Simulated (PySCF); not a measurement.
## Vertical ionisation of several complexes

Computed with PySCF 2.14.0, PBE0, def2-SVP on the ligands and scalar-relativistic core potentials on the metal (def2; Stuttgart 1997 for actinides; CRENBL for Ra), no spin-orbit coupling, vacuum. One electron is taken off at the relaxed geometry; the lower of the one or two spin states computed is given. Charges are Mulliken's.

```
       compound    state  point group  M–first ligand (Å)  ionisation energy (eV)  −ε(HOMO) (eV)  state after  change of charge on M (e)  spin on M after (e)
    [Hf(CH3)3]+  singlet           C3               2.139                   14.78          12.74      doublet                       0.16                 0.28
  [PbCl3(NH3)]+  singlet           C3               2.382                   15.95          13.95      doublet                       0.07                -0.08
    [Lu(NH2)2]+  singlet          C2v               2.003                   13.98          11.79      doublet                       0.42                -0.06
     [La(OH)2]+  singlet          C2v               2.088                   15.42          13.16      doublet                       0.37                -0.12
[Pb(SH)3(H2O)]+  singlet           C1               2.464                   13.88          12.04      doublet                       0.06                -0.08
```

What follows for compound [PbH3(H2O)]+, state singlet, point group Cs, M–first ligand (Å) 1.737?

ionisation energy (eV): 16.80, −ε(HOMO) (eV): 14.48, state after: doublet, change of charge on M (e): 0.26, spin on M after (e): 0.16.

One start shape was tried for each compound. Distances are means of the shortest metal–ligand contacts. Open shells may have lower solutions than those found. Not shown here to be minima: [Pb(SH)3(H2O)]+. Where the spin on M lies well between 0 and 1 the hole is shared, which such functionals overdo.

Cost: 18 timed runs behind this (inputs of 5 to 13 atoms) needed 1.9 s to 4.2 min of wall time each (median 26 s), on 2 threads of various Arm Neoverse and Intel Xeon processors. The hosts were shared with other jobs.
